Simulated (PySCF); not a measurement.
Choosing a molecule for a target property.

Species are written as SMILES; each is one conformer at its optimised geometry, gas phase, non-relativistic unless stated. Electronic properties by PySCF.

Dipoles, sizes and rotational constants follow the conformer. The torsions of the flexible species, by atom-mapped SMILES:
- `[CH3:1][O:2][C:3](=[O:4])[SiH:5]1[NH:6][SiH2:7][NH:8]1`: C1–O2–C3–O4 0°, O2–C3–Si5–N6 -49°
- `[CH3:1][C:2](=[O:3])[c:4]1[cH:5][p:6][cH:7][cH:8][n:9]1`: C1–C2–C4–C5 180°
- `[CH3:1][S:2](=[O:3])(=[O:4])[C@@H:5]1[CH2:6][C:7](=[O:8])[O:9]1`: C1–S2–C5–C6 145°
- `[CH2:1]=[CH:2][O:3][C:4](=[CH2:5])[S:6](=[O:7])(=[O:8])[OH:9]`: C1–C2–O3–C4 20°, C2–O3–C4–C5 -138°, O3–C4–S6–O7 15°, H–O9–S6–C4 -109°
- `[CH2:1]=[CH:2][C@H:3]1[CH:4]=[N:5]1`: C1–C2–C3–C4 153°
- `[CH2:1]=[CH:2][PH:3](=[O:4])[CH:5]=[CH2:6]`: C1–C2–P3–O4 -1°, C2–P3–C5–C6 -127°
- `[CH2:1]=[C:2]1[CH+:3][CH2:4][C@H:5]([O:6][CH3:7])[O:8]1`: C4–C5–O6–C7 165°
- `[O:1]=[CH:2][c:3]1[nH:4][cH:5][cH:6][p:7]1`: O1–C2–C3–N4 0°

Question: Wanted: dipole moment above 2.6 D (CAM-B3LYP/def2-SVPD) and HOMO energy below -9.4 eV (CAM-B3LYP/def2-SVPD), at GFN2-xTB geometries. Which candidate meets both?
A. `CC(=O)c1cpccn1`
B. `C(#CCC#N)[SiH]1CC1`
C. `CS(=O)(=O)[C@@H]1CC(=O)O1`
D. `N1[SiH2]N[SiH]1C(=O)OC`

Answer: C. Computed values:
| species | dipole moment | HOMO energy |
| --- | --- | --- |
| N1[SiH2]N[SiH]1C(=O)OC | 2.17 D | -8.60 eV |
| CC(=O)c1cpccn1 | 3.06 D | -8.74 eV |
| CS(=O)(=O)[C@@H]1CC(=O)O1 | 3.46 D | -10.08 eV |
| C(#CCC#N)[SiH]1CC1 | 3.61 D | -8.17 eV |

Question: Wanted: static isotropic polarisability between 70 au and 80 au (CAM-B3LYP/def2-SVPD) and electronic spatial extent ⟨r²⟩ about the centre of nuclear charge above 780 bohr² (CAM-B3LYP/def2-SVPD), at GFN2-xTB geometries. Which candidate meets both?
A. `COC(=O)[SiH]1N[SiH2]N1`
B. `CC#C[SiH2]F`
C. `O=S(=O)(C(OC=C)=C)O`
D. `c1pcc(nc1)C(=O)C`
E. `C=C[C@H]1C=N1`
F. `C([PH](=O)C=C)=C`
G. `CS(=O)(=O)[C@@H]1CC(=O)O1`

Answer: G. Computed values:
```
                  species  static isotropic polarisability  electronic spatial extent ⟨r²⟩ about the centre of nuclear charge
            C=C[C@H]1C=N1                          53.1 au                                                          421 bohr²
              CC#C[SiH2]F                          60.8 au                                                          802 bohr²
         C([PH](=O)C=C)=C                          73.8 au                                                          754 bohr²
CS(=O)(=O)[C@@H]1CC(=O)O1                          77.0 au                                                         1285 bohr²
      O=S(=O)(C(OC=C)=C)O                          80.9 au                                                         1149 bohr²
   COC(=O)[SiH]1N[SiH2]N1                          91.4 au                                                         1558 bohr²
         c1pcc(nc1)C(=O)C                         101.2 au                                                         1411 bohr²
```

Question: Wanted: lowest singlet excitation above 6 eV (TDDFT CAM-B3LYP/def2-SVPD) and smallest rotational constant above 1.3 GHz (GFN2-xTB), at GFN2-xTB geometries. Which candidate meets both?
A. `O=Cc1[nH]ccp1`
B. `C(C)#C[SiH2]F`
C. `C=C1[CH+]C[C@H](OC)O1`
D. `O(C(=C)S(=O)(O)=O)C=C`
E. `CC1=C[P@]1(C)=O`
F. `C=C[PH](=O)C=C`
G. `C(OC)([SiH]1N[SiH2]N1)=O`

Answer: F. Computed values:
```csv
species,lowest singlet excitation,smallest rotational constant
C=C1[CH+]C[C@H](OC)O1,2.87 eV,1.241 GHz
O=Cc1[nH]ccp1,3.95 eV,1.344 GHz
C(OC)([SiH]1N[SiH2]N1)=O,4.65 eV,0.763 GHz
CC1=C[P@]1(C)=O,5.26 eV,1.910 GHz
O(C(=C)S(=O)(O)=O)C=C,5.59 eV,1.134 GHz
C(C)#C[SiH2]F,5.75 eV,1.430 GHz
C=C[PH](=O)C=C,6.16 eV,1.752 GHz
```

Question: Wanted: lowest triplet excitation (Tamm–Dancoff) between 3.6 eV and 4.5 eV (TDA CAM-B3LYP/def2-SVPD) and HOMO–LUMO gap below 9.3 eV (CAM-B3LYP/def2-SVPD), at GFN2-xTB geometries. Which candidate meets both?
A. `CC1=C[P@]1(C)=O`
B. `C=C1[CH+]C[C@H](OC)O1`
C. `CC(=O)c1cpccn1`
D. `C=C[PH](=O)C=C`
E. `CS(=O)(=O)[C@@H]1CC(=O)O1`
F. `COC(=O)[SiH]1N[SiH2]N1`
G. `CC#C[SiH2]F`

Answer: F. Computed values:
```
                  species  lowest triplet excitation (Tamm–Dancoff)  HOMO–LUMO gap
    C=C1[CH+]C[C@H](OC)O1                                   1.11 eV        5.44 eV
           CC(=O)c1cpccn1                                   3.08 eV        7.27 eV
   COC(=O)[SiH]1N[SiH2]N1                                   4.04 eV        8.50 eV
           C=C[PH](=O)C=C                                   4.36 eV        9.51 eV
          CC1=C[P@]1(C)=O                                   4.69 eV        9.19 eV
              CC#C[SiH2]F                                   4.96 eV        9.83 eV
CS(=O)(=O)[C@@H]1CC(=O)O1                                   5.51 eV       10.64 eV
```

Timing: 11 timed runs behind this (TDDFT CAM-B3LYP/def2-SVPD; inputs of 10 to 17 atoms) needed 17 s to 3.4 min of wall time each (median 57 s), on one thread of various Arm Neoverse and Intel Xeon processors (where recorded). Some hosts were shared, so the times are rough.
